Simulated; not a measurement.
Gas-phase electronic energies from the program, PBE0-D4/def2-TZVP geometries. CCSD(T)/CBS adds triple-zeta CCSD(T) − MP2 to the extrapolated MP2 energy (def2 sets, frozen cores). This one scheme is used for every species. Functionals use def2-TZVPP. Triplets are unrestricted, without spin–orbit coupling. def2 core potentials past Kr. For Sn outer-core shells are correlated without core-valence functions, which leaves a few kJ/mol of doubt a bond. One conformer a species, not always the lowest.

`[CH3][Sn]([CH3])([OH])[OH]` → `[CH2]` (triplet) + `[CH3][SnH]([OH])[OH]`  (formal loss of a carbene)

(1) Is it downhill or uphill in electronic energy at CCSD(T)/CBS, and by how much? (An estimate is asked.)

(2) What do these levels give: PBE-D4, revPBE-D4, r2SCAN-D4, PBE0-D4, r2SCANh-D4, BHLYP-D4, B2PLYP, PBE-QIDH, PBE, BLYP, r2SCAN, CCSD/CBS(def2)? (Estimate.)

Largest T1 diagnostic among the species: 0.013.

Answers

(1) Computed: Uphill: ΔE = +476.6 kJ/mol.

(2) The program gave: PBE-D4 476.5, revPBE-D4 462.0, r2SCAN-D4 448.5, PBE0-D4 467.1, r2SCANh-D4 446.5, BHLYP-D4 451.0, B2PLYP 463.0, PBE-QIDH 467.8, PBE 469.9, BLYP 450.8, r2SCAN 446.6, CCSD/CBS(def2) 464.2 kJ/mol.

From BLYP to BHLYP (50 % exact exchange), in def2-TZVPP and without D4, ΔE moves by −8.6 kJ/mol. The D4 term adds +10.3 kJ/mol with B3LYP and +5.8 kJ/mol with PBE0; it sums over pairs of atoms, weighted by their polarisabilities, and B3LYP, whose exchange is more repulsive, gets the larger term. At CCSD(T), def2-SVP lies −33.0 kJ/mol from the extrapolated value and def2-TZVPP −13.6 kJ/mol.

B3LYP here is the variant with VWN-RPA as its local correlation; programs differ in this.

Wall times of runs on species here (3 to 13 atoms): revPBE-D4/def2-TZVPP single point (3 runs), 0.46 to 3 s each; BHLYP-D4/def2-TZVPP single point (3 runs), 0.41 to 5 s each; CCSD(T)/def2-SVP single point (3 runs), 0.46 to 20 s each; CCSD(T)/def2-TZVPP single point (3 runs), 1 s to 11 min each. They ran on 2 to 4 threads of AMD EPYC 7R13 or Arm Neoverse V2 (where recorded). Some hosts were shared, and the program was a development build.
